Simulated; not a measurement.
The numbers below are computed, except where a source is named.
Problem. Bk XXV, 73 electrons, occupied as [Xe] 4f14 5d5 (the NIST ground configuration). Code: a radial shooting solver on a logarithmic mesh with Libxc functionals. Model: non-relativistic Kohn-Sham, PBE, spin-polarised, spherical densities, point nucleus; open shells are filled with parallel spins first (spin-orbit coupling, left out, can overturn this in heavy ions); relativity is left out, which matters for an element this heavy. Some entries of the table are withheld. Estimate them.

| orbital | occ. | eigenvalue (eV) | <r> (bohr) | <1/r> (bohr^-1) |
|---|---|---|---|---|
| 1s up | 1 | -112728.6 | 0.01558 | 96.44 |
| 1s down | 1 | -112728.5 | 0.01558 | 96.44 |
| 2s up | 1 | -20253.72 | 0.06509 | 22.92 |
| 2s down | 1 | -20251.91 | 0.06509 | 22.92 |
| 2p up | 3 | -19649.98 | 0.05485 | 22.97 |
| 2p down | 3 | -19648.56 | 0.05485 | 22.97 |
| 3s up | 1 | -5627.349 | 0.1613 | 9.076 |
| 3s down | 1 | -5626.528 | 0.1613 | 9.077 |
| 3p up | 3 | -5329.133 | 0.1527 | 9.044 |
| 3p down | 3 | -5328.347 | 0.1527 | 9.045 |
| 3d up | 5 | -4772.746 | 0.1320 | 9.001 |
| 3d down | 5 | -4771.534 | 0.1320 | 9.001 |
| 4s up | 1 | -1877.413 | 0.3395 | 4.174 |
| 4s down | 1 | -1876.226 | 0.3394 | 4.175 |
| 4p up | 3 | -1736.953 | 0.3377 | 4.103 |
| 4p down | 3 | -1735.645 | 0.3376 | 4.104 |
| 4d up | 5 | -1474.708 | 0.3312 | 3.965 |
| 4d down | 5 | -1473.091 | 0.3310 | 3.966 |
| 4f up | 7 | -1109.990 | 0.3125 | 3.757 |
| 4f down | 7 | -1108.336 | 0.3121 | 3.760 |
| 5s up | 1 | -818.4940 | 0.6560 | 2.090 |
| 5s down | 1 | -810.5177 | 0.6554 | 2.094 |
| 5p up | 3 | -758.5737 | 0.6710 | 2.024 |
| 5p down | 3 | -750.5699 | 0.6708 | 2.027 |
| 5d up | 5 | (1) | 0.7032 | 1.892 |
| 5d down | 0 | (2) | 0.7038 | 1.893 |
| 6s up | 0 | -455.5466 | (3) | 1.220 |
| 6s down | 0 | -451.7514 | (4) | 1.215 |
| 6p up | 0 | -427.7614 | 1.153 | 1.181 |
| 6p down | 0 | -424.1346 | 1.157 | 1.176 |

Solution. 
(1) 5d up eigenvalue (eV): -650.2816
(2) 5d down eigenvalue (eV): -642.3334
(3) 6s up <r> (bohr): 1.118
(4) 6s down <r> (bohr): 1.122

Run time: the calculation behind this needed 0.24 s (wall time) on one thread (processor not recorded).
